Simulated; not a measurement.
`C[CH](C)[SnH2][CH](C)C` + `CC(C)[O][Ga]([SH])[CH](C)C` → `C[CH](C)[SnH]([CH](C)C)[CH](C)C` + `C[CH](C)[Ga]([OH])[SH]`  (redistribution)

Program: an electronic-structure code. Geometries: PBE0-D4/def2-TZVP. ΔE: electronic, gas phase. CCSD(T)/CBS is the MP2 limit (def2-TZVPP, def2-QZVPP) plus CCSD(T) − MP2 in def2-TZVPP, frozen cores. def2 core potentials past Kr. For Ga, Sn outer-core shells are correlated without core-valence functions, which leaves a few kJ/mol of doubt a bond. Scalar relativity is left out up to krypton. One conformer a species, not always the lowest.

```
                          species  CCSD(T)/CBS(def2) energy (Eh)
         `C[CH](C)[SnH2][CH](C)C`                     -451.97078
     `CC(C)[O][Ga]([SH])[CH](C)C`                    -2634.32005
`C[CH](C)[SnH]([CH](C)C)[CH](C)C`                     -569.76168
         `C[CH](C)[Ga]([OH])[SH]`                    -2516.54981
```

**Question.** Work out ΔE.

**Answer.** ΔE = (-569.76168) + (-2516.54981) − (-451.97078) − (-2634.32005) = -0.02066 Eh = -0.56 eV.

Largest T1 diagnostic among the species: 0.012.

The D4 term adds −0.05 eV with B3LYP and −0.03 eV with PBE0; it sums over pairs of atoms, weighted by their polarisabilities, and B3LYP, whose exchange is more repulsive, gets the larger term. In def2-TZVPP, CCSD(T) changes the Hartree–Fock value by −0.27 eV (the triples alone add −0.03 eV) and MP2 changes it by −0.40 eV.

B3LYP here is the variant with VWN-RPA as its local correlation; programs differ in this.

Wall times of runs on species here (15 to 32 atoms): PBE0-D4/def2-TZVPP single point (4 runs), 2.8 to 9.5 s each; MP2/def2-QZVPP single point (4 runs), 8 to 15 s each; PBE0-D4/def2-TZVP relaxation (4 runs), 22 to 91 s each; CCSD(T)/def2-TZVPP single point (4 runs), 19 s to 5.2 min each. They ran on one NVIDIA H100 GPU, with 2 to 11 threads of AMD EPYC 7R13 (where recorded). Some hosts and some GPUs were shared, and the program was a development build.
